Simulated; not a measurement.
Intended: CH$_{3}$Se$_{2}$ (SMILES C[Se][Se]), doublet, at a GFN2-xTB geometry, the program with HF/def2-SV(P).

Input for the program:
Input:
```yaml
crystal:
  periodic: [false, false, false]
  atoms:
    - {symbol: C, position_ang: [-2.11547240, -0.41879670, 0.07488089]}
    - {symbol: Se, position_ang: [-0.55419547, 0.77241374, -0.09237170]}
    - {symbol: Se, position_ang: [1.13849247, -0.64326175, 0.06997820]}
    - {symbol: H, position_ang: [-2.10262716, -0.57008127, 0.36343589]}
    - {symbol: H, position_ang: [-3.00980833, 0.19220440, 0.00649221]}
    - {symbol: H, position_ang: [-2.09080048, -1.14751331, -0.73112931]}
basis:
  gaussian:
    orbitals: def2-SV_P_.json
hamiltonian:
  xc: hf
magnetization: {spin_polarized: true, initial_magnetization: 1}
```
The basis file holds def2-SV(P) in the JSON format of the Basis Set Exchange.

It wrote (shortened):

```
Functional definition: HF
854 factors; integrals over basis functions are off by at most 8.3e-4 eV
mean field evaluation 1: about -131580.2092 eV, gradient 3.2e1 eV
mean field evaluation 2: about -131580.5384 eV, gradient 3.1e1 eV
mean field evaluation 4: about -131585.9973 eV, gradient 2.7e0 eV
mean field evaluation 8: about -131586.1739 eV, gradient 5.5e-1 eV
mean field evaluation 16: about -131586.1998 eV, gradient 4.3e-5 eV
mean field evaluation 32: about -131585.4252 eV, gradient 1.5e0 eV
mean field evaluation 64: about -131585.4118 eV, gradient 2.8e-1 eV
mean field -131586.19977213 eV, -4835.7036492962 hartree, gradient 4.3e-5 eV, S^2 0.762025; 4 other end points of the search recorded, 0 dependent functions left out
reference -131586.19977213 eV, -4835.7036492962 hartree; 39, 38 occupied and 45, 46 virtual orbitals, 854 factors
Total energy: -131586.19977213 eV, -4835.7036492962 hartree
```

Question: What went wrong, and how is it mended?

Answer: Two atoms were placed far too close. The run ends without an error, but with the wrong result: -4835.70365 Eh against -4838.67519 Eh for the correct input (2.97 Eh). Mend: move them back to a bonding distance.
```diff
-    - {symbol: H, position_ang: [-2.10262716, -0.57008127, 0.36343589]}
+    - {symbol: H, position_ang: [-2.07265492, -0.92307861, 1.03673090]}
```
